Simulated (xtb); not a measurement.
xtb input (GFN2-xTB):

```bash
xtb mol.xyz --gfn 2 --ohess tight --chrg -1 --uhf 1
```
mol.xyz:
```
5

Ge     0.01087994    -0.03111668    -0.00261260
H     -0.64140287    -0.88401582    -1.07241409
H      0.57580844    -0.81715894     1.09228439
H     -1.03670061     0.84904615     0.58529759
H      1.06591314     0.81824501    -0.59578204
```

End of the output:

```
   ------------------------------------------------------------------------
    298.15    0.487720E-02    0.209665E-01    0.279067E-01   -0.694016E-02
   ------------------------------------------------------------------------

         :::::::::::::::::::::::::::::::::::::::::::::::::::::
         ::                  THERMODYNAMIC                  ::
         :::::::::::::::::::::::::::::::::::::::::::::::::::::
         :: total free energy          -4.086129816334 Eh   ::
         ::.................................................::
         :: total energy               -4.079189653699 Eh   ::
         :: zero point energy           0.016089304209 Eh   ::
         :: G(RRHO) w/o ZPVE           -0.023029466843 Eh   ::
         :: G(RRHO) contrib.           -0.006940162634 Eh   ::
         :::::::::::::::::::::::::::::::::::::::::::::::::::::

optimized geometry written to: xtbopt.xyz

           -------------------------------------------------
          | TOTAL ENERGY               -4.079189653699 Eh   |
          | TOTAL ENTHALPY             -4.058223146780 Eh   |
          | TOTAL FREE ENERGY          -4.086129816334 Eh   |
          | GRADIENT NORM               0.000446743126 Eh/α |
          | HOMO-LUMO GAP               4.804264919231 eV   |
           -------------------------------------------------

------------------------------------------------------------------------
------------------------------------------------------------------------
 total:
 SCF:
 ANC optimizer:
 analytical hessian:
```
